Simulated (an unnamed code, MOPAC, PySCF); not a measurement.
CpCr(C7H7), neutral singlet in the gas phase. The multiplicity was assumed; other spin states weren't computed.

Cartesian coordinates (Å):
```xyz
25

Cr    -0.0001     0.0000     0.0085
C      1.2158    -0.0037     1.8051
H      2.3072    -0.0063     1.8000
C      0.3803     1.1524     1.8068
H      0.7202     2.1896     1.8038
C     -0.9773     0.7149     1.8088
H     -1.8588     1.3585     1.8072
C     -0.9808    -0.7115     1.8082
H     -1.8654    -1.3508     1.8062
C      0.3746    -1.1556     1.8060
H      0.7094    -2.1945     1.8023
C      1.6279     0.0013    -1.3881
H      2.7071     0.0017    -1.1928
C      1.0133     1.2755    -1.3906
H      1.6853     2.1195    -1.1927
C     -0.3652     1.5894    -1.3909
H     -0.6052     2.6408    -1.1909
C     -1.4705     0.7073    -1.3852
H     -2.4423     1.1753    -1.1867
C     -1.4699    -0.7076    -1.3857
H     -2.4413    -1.1767    -1.1877
C     -0.3637    -1.5886    -1.3922
H     -0.6027    -2.6405    -1.1931
C      1.0145    -1.2735    -1.3917
H      1.6872    -2.1170    -1.1945
```
Charge 0, multiplicity 1.

All levels are single points at this geometry (r2SCAN-D4/def2-SVP); Pople sets use spherical d functions. Orbital energies aren't observables, and empty levels follow the basis.

```
level                             HOMO (eV)  LUMO (eV)  gap (eV)  dipole (D)  vertical IE, Delta-SCF (eV)
--------------------------------  ---------  ---------  --------  ----------  ---------------------------
B3LYP-D3(BJ)/def2-TZVP in unnamed     -4.65      -0.63      4.02        0.55                         5.54
PBE0-D3(BJ)/def2-TZVP in unnamed      -4.95      -0.40      4.55        0.57                            –
r2SCAN-D4/def2-TZVP in unnamed        -3.31      -1.22      2.09        0.78                            –
HF/STO-3G in PySCF                    -4.05       6.91     10.96        2.95                            –
PM6 in MOPAC                          -7.24       0.54      7.78        0.10                            –
PM7 in MOPAC                          -8.10       0.01      8.11        0.11                            –
```

The unnamed code is an electronic-structure program.
